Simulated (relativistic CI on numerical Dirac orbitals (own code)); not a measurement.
What each ingredient does to the levels of Es62+

Base calculation: Dirac-Coulomb-Breit CI, orbitals from a KLI potential per configuration, model QED (radiative potential, 1s self-energy scaled to tabulated hydrogen-like ionisation energies), unscaled Slater integrals.

Configurations in the expansion (outside the closed core [Ar] 3d10): 4s²4p⁶4d, 4s²4p⁶4f, 4s²4p⁵4d², 4s²4p⁵4d4f, 4s4p⁶4d², 4s4p⁶4d4f, 4s²4p⁶5s, 4s²4p⁶5p, 4s²4p⁶5d, 4s²4p⁵4d5s, 4p⁶4d²4f, 4s²4p⁶5f, 4s4p⁶4f5s, 4s²4p⁵4d5p, 4s²4p⁶5g, 4s²4p⁵4d5d, 4s4p⁶4d5s, 4p⁶4d³, 4p⁵4d⁴, 4p⁵4d³4f, 4p⁶4d4f², 4p⁶4f³, 4p⁵4d²4f², 4p⁵4d4f³, 4p⁶4f²5s, 4s4p⁶4f², 4s4p⁵4f³, 4s4p⁶4f5p, 4s4p⁵4f²5p, 4p⁶4f²5p. Double excitations out of closed p, d and f shells are left out; levels of such configurations are missing from the list, as are those of other unlisted configurations, and high levels can miss mixing partners. These lack a partner that the ground configuration has and come out too high: 4s²4p⁵4d5s, 4s²4p⁵4d5p, 4s²4p⁵4d5d, 4s²4p⁶5d, 4s²4p⁶5f.

Variants: (1) QED terms removed; (2) configuration mixing switched off. Shifts of the energy above 4s²4p⁶4d ²D3/2, in eV, for the lowest level and the first level of each name with at least 55 % of one term (blank where a level changes its place among those of its configuration and J or its character, or is not in the variant):

```tsv
Level	Base	Δ(1)	Δ(2)
4s²4p⁶4d ²D3/2	0.000	0.000	0.000
4s²4p⁶4d ²D5/2	88.346	-0.188	+0.026
4s²4p⁵4d² ⁴D°1/2	250.658	+0.941	-2.340
4s²4p⁵4d² ⁴G°9/2	335.644	+0.767	-1.943
4s²4p⁵4d² ²H°11/2	342.615	+0.766	-1.861
4s²4p⁵4d² ²G°9/2	354.948	+0.765	-2.196
4s²4p⁵4d² ²P°1/2	382.920	+0.773	-2.157
4s²4p⁶4f ²F°7/2	410.059	+0.078	+6.954
4s²4p⁶4f ²F°5/2	410.081	+0.301	-19.969
4s²4p⁵4d² ⁴G°11/2	423.428	+0.586	-1.858
4s²4p⁵4d4f ⁴G5/2	620.361	+0.979	-2.281
4s²4p⁵4d4f ⁴D1/2	635.861	+0.981	-2.086
```

At this charge energies of transitions that change n are usually good to better than 1 %, and those within a shell (Δn = 0) to a few per cent.

Ionisation energy from the two ground configurations alone: base 4120.25 eV. The NIST ASD value (theoretical) is 4120 eV.

LS names give the leading component of a level, which can be under half, so a name can repeat, a term be missing and a line seem to break the LS rules.

Timing: 3 timed runs behind this needed 12 to 14 s of wall time each, on one thread of Arm Neoverse V1. The hosts were shared with other jobs, which can slow a run.
